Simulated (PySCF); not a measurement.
A series of related molecules.

All values: PBE0/def2-SVPD (PySCF) at PBE0-D3(BJ)/def2-SVP geometries, gas phase, one conformer each. Core orbitals are frozen in the response; Δα² is half the sum of the squared differences of the principal polarisabilities. The calculation is non-relativistic, for gallium and germanium too.

(1) Rank by mean static polarisability, highest first.
A. `C1C[CH2][Ga]([Cl])[CH2]1`
B. `c1cc[n]([Ga]2[CH2]CC[CH2]2)c1`
C. `c1cs[c]([Ga]2[CH2]CC[CH2]2)c1`
D. `C1C[CH2][Ga]([O][GeH3])[CH2]1`
E. `C[NH][Ga]1[CH2]CC[CH2]1`
F. `C1=CO[C]([Ga]2[CH2]CC[CH2]2)=C1`

(2) Rank by polarisability anisotropy Δα, lowest first.
A. `[SiH3:1][NH:2][Ga:3]1[CH2:4][CH2:5][CH2:6][CH2:7]1` with Si1–N2–Ga3–C4 180°, N2–Ga3–C4–C5 167°, Ga3–C4–C5–C6 36°, C4–C5–C6–C7 -52°, C5–C6–C7–Ga3 36°
B. `[cH:1]1[cH:2][s:3][c:4]([Ga:5]2[CH2:6][CH2:7][CH2:8][CH2:9]2)[cH:10]1` with S3–C4–Ga5–C6 180°, C4–Ga5–C6–C7 167°, Ga5–C6–C7–C8 36°, C6–C7–C8–C9 -52°, C7–C8–C9–Ga5 36°
C. `[cH:1]1[cH:2][o:3][c:4]([Ga:5]2[CH2:6][CH2:7][CH2:8][CH2:9]2)[cH:10]1` with O3–C4–Ga5–C6 -179°, C4–Ga5–C6–C7 -167°, Ga5–C6–C7–C8 -36°, C6–C7–C8–C9 52°, C7–C8–C9–Ga5 -36°
D. `[SiH3:1][S:2][Ga:3]1[CH2:4][CH2:5][CH2:6][CH2:7]1` with Si1–S2–Ga3–C4 0°, S2–Ga3–C4–C5 167°, Ga3–C4–C5–C6 36°, C4–C5–C6–C7 -53°, C5–C6–C7–Ga3 36°
E. `[cH:1]1[cH:2][cH:3][n:4]([Ga:5]2[CH2:6][CH2:7][CH2:8][CH2:9]2)[cH:10]1` with C3–N4–Ga5–C6 1°, N4–Ga5–C6–C7 -167°, Ga5–C6–C7–C8 -36°, C6–C7–C8–C9 53°, C7–C8–C9–Ga5 -36°
F. `[CH3:1][NH:2][Ga:3]1[CH2:4][CH2:5][CH2:6][CH2:7]1` with C1–N2–Ga3–C4 -2°, N2–Ga3–C4–C5 168°, Ga3–C4–C5–C6 36°, C4–C5–C6–C7 -53°, C5–C6–C7–Ga3 37°

(3) Rank by HOMO–LUMO gap, highest first.
A. `[Ga]1([CH2]CC[CH2]1)[NH][SiH3]`
B. `C1=CS[C]([Ga]2[CH2]CC[CH2]2)=C1`
C. `[Ga]1([CH2]CC[CH2]1)[n]1cccc1`
D. `[F][Ga]1[CH2]CC[CH2]1`
E. `[Cl][Ga]1[CH2]CC[CH2]1`

Answers

(1) C (20.58 Å³), B (18.68 Å³), F (18.39 Å³), D (15.91 Å³), E (14.24 Å³), A (12.96 Å³).

(2) F (5.86 Å³), A (6.78 Å³), D (8.60 Å³), E (10.64 Å³), C (11.37 Å³), B (12.27 Å³).

(3) A (6.59 eV), D (6.45 eV), E (6.18 eV), B (5.53 eV), C (5.18 eV).

All values together:

| SMILES | formula | μ (D) | HOMO (eV) | LUMO (eV) | α (Å³) | Δα (Å³) | electrons | α per electron (Å³) | ΔSCF removal energy (eV) |
| --- | --- | --- | --- | --- | --- | --- | --- | --- | --- |
| [SiH3][S][Ga]1[CH2]CC[CH2]1 | C4H11GaSSi | 1.55 | -7.08 | -0.90 | 18.52 | 8.60 | 96 | 0.193 | 8.80 |
| [F][Ga]1[CH2]CC[CH2]1 | C4H8FGa | 2.58 | -7.19 | -0.74 | 10.49 | 2.91 | 72 | 0.146 | 9.15 |
| [GeH3][O][Ga]1[CH2]CC[CH2]1 | C4H11GaGeO | 0.97 | -6.82 | -0.45 | 15.91 | 6.12 | 106 | 0.150 | 8.61 |
| [Cl][Ga]1[CH2]CC[CH2]1 | C4H8ClGa | 2.43 | -7.15 | -0.98 | 12.96 | 5.48 | 80 | 0.162 | 9.00 |
| c1cs[c]([Ga]2[CH2]CC[CH2]2)c1 | C8H11GaS | 0.89 | -6.85 | -1.31 | 20.58 | 12.27 | 106 | 0.194 | – |
| c1cc[n]([Ga]2[CH2]CC[CH2]2)c1 | C8H12GaN | 2.13 | -6.03 | -0.86 | 18.68 | 10.64 | 98 | 0.191 | 7.88 |
| C[NH][Ga]1[CH2]CC[CH2]1 | C5H12GaN | 0.82 | -6.63 | 0.00 | 14.24 | 5.86 | 80 | 0.178 | 8.39 |
| c1co[c]([Ga]2[CH2]CC[CH2]2)c1 | C8H11GaO | 1.03 | -6.79 | -1.17 | 18.39 | 11.37 | 98 | 0.188 | 8.38 |
| [SiH3][NH][Ga]1[CH2]CC[CH2]1 | C4H12GaNSi | 0.99 | -6.88 | -0.29 | 16.27 | 6.78 | 88 | 0.185 | – |

Conformers: `[SiH3:1][S:2][Ga:3]1[CH2:4][CH2:5][CH2:6][CH2:7]1` with Si1–S2–Ga3–C4 0°, S2–Ga3–C4–C5 167°, Ga3–C4–C5–C6 36°, C4–C5–C6–C7 -53°, C5–C6–C7–Ga3 36°; `[F:1][Ga:2]1[CH2:3][CH2:4][CH2:5][CH2:6]1` with F1–Ga2–C3–C4 -167°, Ga2–C3–C4–C5 -36°, C3–C4–C5–C6 52°, C4–C5–C6–Ga2 -35°; `[GeH3:1][O:2][Ga:3]1[CH2:4][CH2:5][CH2:6][CH2:7]1` with Ge1–O2–Ga3–C4 1°, O2–Ga3–C4–C5 168°, Ga3–C4–C5–C6 36°, C4–C5–C6–C7 -53°, C5–C6–C7–Ga3 36°; `[Cl:1][Ga:2]1[CH2:3][CH2:4][CH2:5][CH2:6]1` with Cl1–Ga2–C3–C4 167°, Ga2–C3–C4–C5 35°, C3–C4–C5–C6 -52°, C4–C5–C6–Ga2 35°; `[cH:1]1[cH:2][s:3][c:4]([Ga:5]2[CH2:6][CH2:7][CH2:8][CH2:9]2)[cH:10]1` with S3–C4–Ga5–C6 180°, C4–Ga5–C6–C7 167°, Ga5–C6–C7–C8 36°, C6–C7–C8–C9 -52°, C7–C8–C9–Ga5 36°; `[cH:1]1[cH:2][cH:3][n:4]([Ga:5]2[CH2:6][CH2:7][CH2:8][CH2:9]2)[cH:10]1` with C3–N4–Ga5–C6 1°, N4–Ga5–C6–C7 -167°, Ga5–C6–C7–C8 -36°, C6–C7–C8–C9 53°, C7–C8–C9–Ga5 -36°; `[CH3:1][NH:2][Ga:3]1[CH2:4][CH2:5][CH2:6][CH2:7]1` with C1–N2–Ga3–C4 -2°, N2–Ga3–C4–C5 168°, Ga3–C4–C5–C6 36°, C4–C5–C6–C7 -53°, C5–C6–C7–Ga3 37°; `[cH:1]1[cH:2][o:3][c:4]([Ga:5]2[CH2:6][CH2:7][CH2:8][CH2:9]2)[cH:10]1` with O3–C4–Ga5–C6 -179°, C4–Ga5–C6–C7 -167°, Ga5–C6–C7–C8 -36°, C6–C7–C8–C9 52°, C7–C8–C9–Ga5 -36°; `[SiH3:1][NH:2][Ga:3]1[CH2:4][CH2:5][CH2:6][CH2:7]1` with Si1–N2–Ga3–C4 180°, N2–Ga3–C4–C5 167°, Ga3–C4–C5–C6 36°, C4–C5–C6–C7 -52°, C5–C6–C7–Ga3 36°.

A dash marks a removal energy that wasn't run or isn't settled.

By how much does the ΔSCF value exceed −ε(HOMO) over the species that have both?

By 1.59 to 1.96 eV, 1.79 eV on average, over 7 species.

Cost: 9 timed runs behind this (TDDFT PBE0/def2-SVPD; inputs of 14 to 22 atoms) needed 50 s to 18 min of wall time each (median 4.1 min), on one thread of various Arm Neoverse processors. The hosts were shared, so the times are rough.
